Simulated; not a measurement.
All-electron atom: Rn77+ in [He] 2s2 2p5. Method: Dirac Kohn-Sham, BLYP, spin-unpolarised, spherical densities, finite nucleus; open shells fill j = l - 1/2 first; Fermi nuclear charge, rms radius 5.6915 fm; computed with a radial shooting solver on a logarithmic mesh with Libxc functionals.

Radial electron density D(r) = 4 pi r^2 rho(r):

```
   r/bohr * D(r) (the largest magnitude, 123, reaches the edge; | marks zero)
 0.001487 |           *
 0.001637 |            *
 0.001787 |              *
 0.001967 |                *
 0.002165 |                  *
 0.002365 |                    *
 0.002603 |                       *
 0.002865 |                         *
 0.003154 |                            *
 0.003444 |                              *
 0.003791 |                                 *
 0.004173 |                                    *
 0.004557 |                                       *
 0.005016 |                                          *
 0.005521 |                                             *
 0.006029 |                                               *
 0.006637 |                                                  *
 0.007306 |                                                    *
 0.008042 |                                                     *
 0.008781 |                                                      *
 0.009666 |                                                      *
  0.01064 |                                                      *
  0.01162 |                                                     *
  0.01279 |                                                   *
  0.01408 |                                                 *
  0.01537 |                                               *
  0.01692 |                                             *
  0.01863 |                                           *
   0.0205 |                                         *
  0.02239 |                                         *
  0.02465 |                                         *
  0.02713 |                                         *
  0.02963 |                                           *
  0.03261 |                                             *
   0.0359 |                                                *
   0.0392 |                                                  *
  0.04315 |                                                   *
   0.0475 |                                                   *
  0.05228 |                                                 *
  0.05709 |                                              *
  0.06284 |                                         *
  0.06917 |                                   *
  0.07554 |                             *
  0.08315 |                      *
  0.09153 |               *
  0.09995 |          *
     0.11 |      *
   0.1211 |   *
   0.1333 | *
   0.1456 |*
   0.1602 *
   0.1764 *
   0.1926 *
    0.212 *
```

D(r) has 2 maxima, at r = 0.00959, 0.0453 bohr, and minima at 0.0237 bohr, inside which lie 2.26 electrons.

The calculation behind this took 0.03 s on one thread (processor not recorded).
